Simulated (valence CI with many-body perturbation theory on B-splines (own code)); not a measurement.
## Level structure of Hs XXXV

Method: configuration interaction combined with many-body perturbation theory (CI+MBPT): six valence electrons over a frozen Dirac-Fock core [Xe] 4f14, radial functions for each j: 7 s, 7 p, 8 d, 6 f, 4 g, 1 h, with the one-electron correlation potential Σ1 (screened to all orders), the two-electron term Σ2, the three-electron term Σ3, Breit, model QED; selected single and double excitations, second order for the rest, scaled by the run's own slope (own B-spline code, finite nucleus).

The last digits are not significant, and no measured levels were compared; by estimate large intervals hold to a few tenths of a per cent, small ones and those within an open d or f shell to about a per cent. Not all symmetries were solved, so the list stops early. Among the levels kept, up to 450 cm⁻¹ of a level comes from second order outside the variational space, and about a tenth of that is noise between levels of different J, which matters for small intervals. Only levels of the ground parity were solved; by the run's estimate the other parity begins above the list, which can be wrong where configurations are misplaced.

Levels 1 to 7 of 7, with energies above the lowest level, (5d3/2^4 5d5/2^2) J=4. "Leading %" is the weight of the configuration and term that name the level; weights of strongly mixed levels are sums over their largest components and can fall short. In the jj column 3d3/2^4 stands for four electrons in 3d with j = 3/2. Lifetimes count E1, E2, E3, M1 and M2 decay at the calculated energies, and are blank where another channel may lead or the interval is too uncertain; long ones can be off by a factor of two.

```csv
No.,Configuration,Term,J,E (cm⁻¹),Leading %,Lifetime,Leading jj,g
1,5d6,3F,4,0.0,42,,5d3/2^4 5d5/2^2 (98 %),1.229
2,5d6,3P,2,17543,36,246 s,5d3/2^4 5d5/2^2 (98 %),1.244
3,5d6,3P,0,62782,58,562 ms,5d3/2^4 5d5/2^2 (96 %),
4,5d6,5D,3,228080,57,3.34 μs,5d3/2^3 5d5/2^3 (98 %),1.332
5,5d6,5D,4,231120,46,3.74 μs,5d3/2^3 5d5/2^3 (98 %),1.191
6,5d6,5D,1,239530,43,2.89 μs,5d3/2^3 5d5/2^3 (98 %),1.237
7,5d6,3G,5,251930,62,16.5 μs,5d3/2^3 5d5/2^3 (99 %),1.134
```

The ionisation energy to 5d5 2D_5/2 of the next ion comes out as 1142.1 eV (NIST: 1140 ± 5 eV (theoretical)). All 7 levels together are meant to be complete up to 254190 cm⁻¹.

Timing: the run behind this took 43 min of wall time on one thread of Intel Xeon at 2.3 GHz. The host was shared with other jobs, which can slow a run.
